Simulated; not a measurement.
## Ligand exchange: GaCl3 + CHCl2F → GaHCl2 + CCl3F

Gas-phase species: GaCl3 (gallium trichloride (monomer)) `[Cl][Ga]([Cl])[Cl]`, singlet; CHCl2F (dichlorofluoromethane) `FC(Cl)Cl`, singlet; GaHCl2 `[Cl][GaH][Cl]`, singlet; CCl3F (trichlorofluoromethane) `FC(Cl)(Cl)Cl`, singlet. The partners trade Cl for H: Ga–Cl and C–H bonds give way to Ga–H and C–Cl.

Shapes, held fixed at every level: PBE0-D4/def2-TZVP. Programs: an electronic-structure code. The zero-point and thermal change to 298 K, harmonic and unscaled (PBE0-D4/def2-TZVP), is -13.2 kJ/mol.

(1) Estimate ΔH(298 K) of this reaction.

Results:

(1) The highest level, CCSD(T)/def2-TZVPP, gives ΔH(298 K) = +180.9 kJ/mol; the levels span +172.8 to +211.7. The column of differences is taken from that level and isn't an error. No measured value is set beside it here. Relativity is left out for Ga. Outer-core shells of Ga are correlated, in sets that cover them unevenly.

```json
{"level": "HF/def2-SVP", "kind": "Hartree–Fock", "ΔH(298 K) (kJ/mol)": "+211.7", "less CCSD(T)/def2-TZVPP": "+30.8"}
{"level": "r2SCAN-D4/def2-TZVPP", "kind": "meta-GGA", "ΔH(298 K) (kJ/mol)": "+172.8", "less CCSD(T)/def2-TZVPP": "-8.1"}
{"level": "BHLYP-D4/def2-TZVPP", "kind": "global hybrid", "ΔH(298 K) (kJ/mol)": "+188.6", "less CCSD(T)/def2-TZVPP": "+7.7"}
{"level": "r2SCAN0-D4/def2-TZVPP", "kind": "global hybrid", "ΔH(298 K) (kJ/mol)": "+180.8", "less CCSD(T)/def2-TZVPP": "-0.1"}
{"level": "wB97X-V/def2-TZVPP", "kind": "range-separated hybrid", "ΔH(298 K) (kJ/mol)": "+173.6", "less CCSD(T)/def2-TZVPP": "-7.3"}
{"level": "MP2/def2-TZVPP", "kind": "perturbation theory", "ΔH(298 K) (kJ/mol)": "+180.9", "less CCSD(T)/def2-TZVPP": "0.0"}
{"level": "CCSD/def2-SVP", "kind": "coupled cluster or CI", "ΔH(298 K) (kJ/mol)": "+185.5", "less CCSD(T)/def2-TZVPP": "+4.6"}
{"level": "CCSD(T)/def2-TZVPP", "kind": "coupled cluster or CI", "ΔH(298 K) (kJ/mol)": "+180.9", "less CCSD(T)/def2-TZVPP": "0.0"}
```

Timing: 28 timed runs behind this (inputs of 4 to 5 atoms) needed 1.1 to 82 s of wall time each (median 5.5 s), on 2 to 4 threads of Arm Neoverse V1 (where recorded). Among them: CCSD(T)/def2-SVP single point (4 runs), 1.1 to 3.3 s each; r2SCAN-D4/def2-TZVPP single point (4 runs), 2.9 to 7 s each; wB97X-V/def2-TZVPP single point (4 runs), 4.8 to 9.5 s each; PBE0-D4/def2-TZVP vibrational analysis (4 runs), 34 to 82 s each. The times give a sense of scale, and aren't a controlled comparison. Some hosts were shared, so the times are rough. The program was a development build.
